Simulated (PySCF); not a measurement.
# Nuclear quadrupole coupling in Rh(SiH3)(CO)4

Rh(SiH3)(CO)4, C4H3O4RhSi (singlet state).
Cartesian coordinates in Å at the PBE0-D3(BJ)/def2-SVP level; atoms count from 1:
```
atom  x, y, z in Å
Rh1    0.011   -0.001   -0.629
Si2    0.010   -0.011    1.816
H3     0.721    1.186    2.362
H4     0.691   -1.231    2.349
H5    -1.386    0.003    2.351
C6     0.009    0.008   -2.583
O7     0.005    0.014   -3.719
C8     1.935   -0.015   -0.405
O9     3.066   -0.022   -0.264
C10   -0.957    1.657   -0.386
O11   -1.537    2.625   -0.226
C12   -0.975   -1.650   -0.398
O13   -1.563   -2.614   -0.244
```

Field gradients from the PBE0/pcSseg-1 (def2-TZVP on Rh) density (PySCF, non-relativistic but for the core potentials past Kr), principal values in atomic units, ordered |Vxx| ≤ |Vyy| ≤ |Vzz|:

```tsv
atom	Vxx	Vyy	Vzz
O7	0.1670	0.1739	-0.3410
O9	0.0389	0.2693	-0.3082
O11	0.0435	0.2648	-0.3083
O13	0.0446	0.2642	-0.3089
```

**Question.** Find the asymmetry η = (Vxx − Vyy)/Vzz and the couplings χ = eQV/h (234.96 MHz × Q in barn × V in au), with Q(17O) = −0.0256 b.

**Answer.** 
```
atom         environment  nucleus     η  χzz (MHz)  χxx (MHz)  χyy (MHz)
  O7  oxygen bonded to C      17O  0.02      2.051     -1.005     -1.046
  O9  oxygen bonded to C      17O  0.75      1.854     -0.234     -1.620
 O11  oxygen bonded to C      17O  0.72      1.854     -0.261     -1.593
 O13  oxygen bonded to C      17O  0.71      1.858     -0.268     -1.589
```

The gradient is axial or nearly so (η below 0.05) at O7. 

**Question.** What is Vzz at O13 in SI units (1 au = 9.71736 × 10²¹ V/m²)?

**Answer.** -0.3089 au = -3.001 × 10²¹ V/m².

**Question.** What couplings would deuterons (Q(2H) = 0.00286 b) have in place of the hydrogens, at this geometry?

**Answer.** 
```json
{"atom": "H3", "bonded to": "Si2", "bond length (Å)": "1.495", "Vzz (au)": "0.1409", "η": "0.00", "χzz (kHz)": "95"}
{"atom": "H4", "bonded to": "Si2", "bond length (Å)": "1.495", "Vzz (au)": "0.1409", "η": "0.00", "χzz (kHz)": "95"}
{"atom": "H5", "bonded to": "Si2", "bond length (Å)": "1.496", "Vzz (au)": "0.1406", "η": "0.00", "χzz (kHz)": "95"}
```

Geometry: PBE0-D3(BJ)/def2-SVP; no solvent, vibrations or thermal averaging. Atoms past krypton carry effective core potentials; spin–orbit coupling is left out. A larger basis could move these couplings by a tenth or more.

The run behind these numbers computed NMR shieldings as well. The run took 56 s of wall time (grids of density and orbitals included) on an Arm Neoverse V1 with one thread, shared host with 32 logical CPUs at a one-minute load of 15, and the process peaked at 1.2 GiB of memory.
